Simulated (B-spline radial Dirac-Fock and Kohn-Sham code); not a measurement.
EELS cross sections of the At N4 (4d3/2) edge

System: the At atom in the configuration [Xe] 4f14 5d10 6s2 6p5. Method: the first Born approximation with generalised oscillator strengths from a Dirac-Hartree-Slater potential (longitudinal and transverse terms; continuum final states only, so no white lines or fine structure). Computed with a B-spline atomic structure program. The edge is taken at 533.0 eV (tabulated value).

Partial cross sections σ(β, Δ) in barn, integrated over a window Δ above the edge and up to the collection semi-angle β, for parallel illumination:

```csv
E₀ (kV),β (mrad),Δ = 25 eV,Δ = 50 eV,Δ = 100 eV,Δ = 200 eV,Δ = 300 eV
60,10,?,?,?,?,?
60,20,249,528,1050,2030,2850
60,50,396,821,1650,3410,5030
80,20,232,492,980,1920,2720
100,5,79.1,168,324,590,794
100,10,146,311,612,1160,1610
100,50,320,661,1320,2750,4110
100,100,368,758,1520,3170,4800
120,100,331,683,1370,2850,4310
200,10,137,293,582,1130,1600
200,100,253,524,1050,2190,3300
300,5,95.9,205,406,774,1080
300,20,171,358,720,1470,2160
300,50,210,437,875,1820,2730
```

Question: Give the row for 60 kV and 10 mrad.

Answer: 145 b for 25 eV, 308 b for 50 eV, 600 b for 100 eV, 1110 b for 200 eV, 1510 b for 300 eV.
